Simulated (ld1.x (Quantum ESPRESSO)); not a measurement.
Scattering properties, TM potential for praseodymium

- Element: Pr (Z = 59)
- Generator: ld1.x (Quantum ESPRESSO) 7.5
- Type: norm-conserving Troullier–Martins (Kleinman–Bylander form)
- Functional: PBE
- Relativity: scalar-relativistic
- Frozen core: [Xe]
- Valence charge: 5
- Reference configuration: 4f3 5d0 6s2 6p0
- Partial waves: 6s (bound): rc 3.95 bohr; 6p (bound, empty): rc 3.60 bohr; 5d (bound, empty): rc 2.45 bohr; 4f (bound): rc 1.80 bohr
- Local potential: all-electron potential smoothed inside 3.95 bohr (lloc = -1)
- Core correction: Bessel-smoothed model core inside 1.35 bohr

The phase is arctan(r·u′/u) with u = r·R(r), unwrapped; energies in Ry, scanned from -2 to 5 Ry. A pole is an energy at which the radial function vanishes at the test radius. The pseudo phase is shifted by a multiple of π to meet the all-electron one at the reference energy, and phase errors are pseudo minus all-electron; the curves can meet again beyond the range given. Levels narrower than the energy grid can be missing from the lists of poles.

```
channel  radius (bohr)  reference energy (Ry)  poles, all-electron  poles, pseudo  unbroken range about the reference energy with phases within 0.05 rad  phase error 1 Ry above the reference energy (rad)
      s           4.28                  -0.25           0.50, 3.88     0.47, 2.99                                                              below 1.1                                             -0.017
      p           4.28                  -0.09    -1.56, 1.14, 4.71           1.00                                                            -1.5 to 1.5                                             -0.030
      d           4.28                  -0.15           0.07, 2.38     0.07, 3.02                                                              below 0.5                                             +0.251
      f           4.28                  -0.09    -0.08, 1.64, 4.32    -0.08, 2.44                                                              below 0.2                                             +0.918
```

Note: ghost state, extra bound levels that the all-electron valence spectrum of the same l lacks: p at -137.3 eV. A true bound ghost makes a file unfit for plane-wave use.

Phases in the p channel:

| E (Ry) | all-electron | pseudo |
| --- | --- | --- |
| -2.00 | 1.382 | -1.749 |
| -1.52 | -1.702 | -1.780 |
| -1.04 | -1.820 | -1.832 |
| -0.56 | -1.944 | -1.950 |
| -0.08 | -2.514 | -2.514 |
| 0.40 | -4.338 | -4.365 |
| 0.88 | -4.646 | -4.675 |
| 1.36 | -4.758 | -4.801 |
| 1.84 | -4.857 | -4.949 |
| 2.32 | -5.068 | -5.504 |
| 2.80 | -6.721 | -7.351 |
| 3.28 | -7.616 | -7.662 |
| 3.76 | -7.754 | -7.755 |
| 4.24 | -7.814 | -7.803 |
| 4.72 | -7.854 | -7.835 |

Timing: the calculation behind this took 2.1 s of wall time on one thread (processor not recorded).
